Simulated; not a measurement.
A set of 12 reactions (substitution), with CCSD(T)/CBS values in kJ/mol:

```
                                                                                       reaction     ΔE
`[CH3][Sn]([OH])([OH])[OH]` + `[AlH2][NH][AlH2]` → `C[N]([AlH2])[AlH2]` + `[OH][SnH]([OH])[OH]`  104.2
                                                       `C/C(F)=C\F` + HBr → `C/C(Br)=C\F` + H–F  -34.6
                               `[SiH3]/C=C/C[SiH3]` + `B[AsH2]` → `B[AsH]C[SiH3]` + `C=C[SiH3]`   -4.9
                                    `FC(F)(Cl)C[SiH3]` + `[AsH3]` → `[SiH3]C[AsH2]` + `FC(F)Cl`    5.7
                                  `FC/C=C(/F)C(F)F` + `OB[SiH3]` → `FCOB[SiH3]` + `C=C(F)C(F)F`   17.7
                             `CC1CCS1` + `[NH2][Al]([F])[Cl]` → `C[NH][Al]([F])[Cl]` + `C1CSC1`   58.8
                                                        `OCCBF` + `[AsH3]` → `OC[AsH2]` + `CBF`    2.8
                                  `C[O][Ge][S]C` + `[OH][SnH3]` → `C[O][SnH3]` + `C[S][Ge][OH]`   -0.6
                           `[CH3][GeH]([SiH3])[Cl]` + `CC(O)F` → `COC(C)F` + `[SiH3][GeH2][Cl]`   82.4
                                      `BC[SiH](C)F` + `[SH][InH2]` → `C[S][InH2]` + `BC[SiH2]F`   74.0
                                                          `CCCCC(C)C` + NH₃ → `CC(C)N` + `CCCC`   29.2
                                      `[SiH3]/C=C/C[SiH3]` + `BCS` → `BCSC[SiH3]` + `C=C[SiH3]`   14.8
```

Program: an electronic-structure code. Geometries: PBE0-D4/def2-TZVP. ΔE: electronic, gas phase. CCSD(T)/CBS is the MP2 limit (def2-TZVPP, def2-QZVPP) plus CCSD(T) − MP2 in def2-TZVPP, frozen cores. This one scheme is used for every species. Double bonds are as drawn, so ΔE can hold a change between cis and trans. Functionals use def2-TZVPP. B3LYP here is the variant with VWN-RPA as its local correlation; programs differ in this. Elements past krypton have def2 core potentials. For As, Br, Ge, In, Sn outer-core shells are correlated without core-valence functions, which leaves a few kJ/mol of doubt a bond. Scalar relativity is left out up to krypton. Each species was taken in one conformer, which may not be the lowest.

Problem. Give the mean, mean absolute and largest difference (level minus CCSD(T)/CBS, kJ/mol) for: r2SCAN-D4, PBE0-D4, B3LYP-D4, ωB97X-V, B2PLYP, PBE, PBE0, B3LYP, MP2/def2-TZVPP, SCS-MP2/def2-TZVPP, SCS-MP2/def2-QZVPP, HF/CBS(def2), MP2/CBS(def2), CCSD/CBS(def2). (Estimate.)

Solution. The calculation gave: 
```
             level  mean  mean absolute  largest
         r2SCAN-D4   1.7            5.0     16.7
           PBE0-D4   0.6            4.0     11.3
          B3LYP-D4  -0.6            5.0     15.6
           ωB97X-V   0.4            5.7     18.3
            B2PLYP  -0.4            4.2     12.4
               PBE  -0.8            6.3     16.7
              PBE0   0.3            5.2     15.6
             B3LYP  -0.7            7.1     23.9
    MP2/def2-TZVPP   0.1            3.6    -11.6
SCS-MP2/def2-TZVPP  -1.3            2.0     -4.9
SCS-MP2/def2-QZVPP  -1.4            1.6     -4.6
      HF/CBS(def2)  -1.1            9.9     31.7
     MP2/CBS(def2)   0.0            4.3    -16.0
    CCSD/CBS(def2)   0.3            1.2      4.1
```

The largest T1 diagnostic in the set is 0.015, for `C[O][Ge][S]C` (customary mark 0.02).

CCSD(T)/CBS is a level of theory with its own doubt, and the functionals carry their triple-zeta basis error, so these figures describe this set and don't rank the functionals.

Wall times of runs on species here (2 to 23 atoms): PBE0-D4/def2-TZVPP single point (45 runs), 0.15 to 12 s each on 2 to 8 threads, plus one NVIDIA H100 GPU for one of the runs; r2SCAN-D4/def2-TZVPP single point (45 runs), 0.5 to 16 s each on 2 to 8 threads, plus one NVIDIA H100 GPU for one of the runs; wB97X-V/def2-TZVPP single point (45 runs), 0.4 to 23 s each on 2 to 8 threads, plus one NVIDIA H100 GPU for one of the runs; PBE0-D4/def2-TZVP relaxation (45 runs), 0.76 s to 2.7 min each on 2 to 8 threads, plus one NVIDIA H100 GPU for 2 of the runs; MP2/def2-QZVPP single point (37 runs), 3.5 to 70 s each on 2 to 8 threads, plus one NVIDIA H100 GPU for 2 of the runs; PBE0-D4/def2-TZVP vibrational analysis (36 runs), 1.2 s to 6.7 min each on 2 to 8 threads. They ran on various AMD EPYC, Arm Neoverse and Intel Xeon processors (where recorded). Some hosts and some GPUs were shared, so the times are rough. The program was a development build.
